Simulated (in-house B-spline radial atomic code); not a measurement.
A calculation on the actinium ion Ac²⁺: its settings, and results tabulated from the run. Level of theory: Dirac-Hartree-Fock, average of configuration, Fermi nucleus of rms radius 5.66974 fm, inside a hard spherical wall at 1.95 bohr; calculated with a radial B-spline atomic code at the basis-set limit.

Command:
```bash
python run_scf.py task.json out
```
Settings (nuclear radius in fm, mass in u):
```
Z                89
configuration    [Rn] 5f1
hamiltonian      dirac
method           hf
spin_polarised   False
nucleus          fermi
rms_radius       5.66974
atomic_mass      227.02775
speed_of_light   137.035999084
wall_radius      1.95
```

Output (hartree, bohr):
```
 radial grid: 57 intervals, B-splines of order 8, outer radius 1.95 bohr

 iter        energy (Eh)    residual
    1      -25738.672224    1.47e+00
    2      -25740.499944    2.24e-01
    3      -25741.215056    3.81e-02
    4      -25741.233273    1.51e-02
    5      -25741.233889    3.57e-03
    6      -25741.234075    1.54e-03
    7      -25741.234098    2.59e-05
    8      -25741.234098    6.30e-06
    9      -25741.234098    2.29e-07

 total energy                    -25741.23410
 kinetic                           31063.3890
 electron-nucleus                 -66229.3467
 electron-electron                  9424.7235

 first-order corrections (not in the total)
   Gaunt                            37.3052
   retardation                      -3.9472
   frequency dependence             -0.8541
   self-energy                      29.4153
   Uehling                          -6.9807
   Wichmann-Kroll                    0.3573

 orbital      occ     eigenvalue          <r>       <r^2>       <1/r>     <1/r^2>       r_max    small
 1s1/2      2.000     -3948.4094    0.0143324 0.000287331     115.578     35607.3    0.008619  1.18e-01
 2s1/2      2.000      -732.7410    0.0594335  0.00425429      29.028      5495.1     0.05102  2.76e-02
 2p1/2      2.000      -704.5976    0.0483986  0.00295932     28.9381     1743.21     0.03678  2.77e-02
 2p3/2      4.000      -585.0450    0.0581803  0.00412571      21.918     659.099     0.04529  2.37e-02
 3s1/2      2.000      -183.8359     0.154464   0.0274639     10.6068     1289.14      0.1437  9.45e-03
 3p1/2      2.000      -171.1114     0.145552   0.0248151      10.502     422.156      0.1334  9.38e-03
 3p3/2      4.000      -143.5247     0.163146   0.0309576     8.65959     162.557      0.1503  8.24e-03
 3d3/2      4.000      -123.2667     0.141234   0.0234182     8.54076     91.8195      0.1161  8.09e-03
 3d5/2      6.000      -117.6244     0.146484   0.0250646     8.15575     81.9612      0.1207  7.79e-03
 4s1/2      2.000       -45.5828     0.337619    0.128755      4.5192     342.939       0.321  3.35e-03
 4p1/2      2.000       -39.8698     0.337034    0.129336     4.40653     111.113      0.3176  3.25e-03
 4p3/2      4.000       -32.7407     0.371549    0.156887     3.79407     43.7496      0.3502  2.84e-03
 4d3/2      4.000       -23.5331     0.371112    0.158835     3.59823     23.5322      0.3396  2.61e-03
 4d5/2      6.000       -22.2061     0.381944    0.168011     3.46385     21.0222      0.3493  2.50e-03
 5s1/2      2.000        -8.8910     0.728055    0.592198     1.92315     78.8754      0.6813  9.66e-04
 5p1/2      2.000        -6.6769     0.765288    0.656655     1.80443     24.0521      0.7064  8.73e-04
 5p3/2      4.000        -5.1749     0.841532     0.79064     1.58775     9.59507      0.7784  7.42e-04
 4f5/2      6.000       -10.1140      0.37826    0.168591     3.16266     12.1962      0.3017  2.13e-03
 4f7/2      8.000        -9.7862     0.383878    0.173508     3.11173     11.7702      0.3062  2.09e-03
 5d3/2      4.000        -1.8305     0.942823    0.988922     1.37103     4.42224      0.8665  5.73e-04
 5d5/2      6.000        -1.6085     0.963463     1.02986     1.33186     3.98958      0.8921  5.50e-04
 6s1/2      2.000         0.3451      1.21761     1.61973     1.12498     32.4184        1.33  5.04e-04
 6p1/2      2.000         1.5116      1.22114     1.64225     1.14115     11.8989       1.368  5.42e-04
 6p3/2      4.000         2.3638      1.22527      1.6683     1.13905     6.06795       1.417  5.92e-04
 5f5/2      0.429         1.8013      1.10489     1.33402     1.10637     2.00486       1.111  4.13e-04
 5f7/2      0.571         1.8364      1.10997     1.34553     1.10033     1.97167        1.12  4.11e-04
```

Cost of the run: 0.85 s on 1 thread of Arm Neoverse V2, with other jobs on the host.

For the Dirac Hamiltonian the kinetic term is c α·p + (β - 1)c².
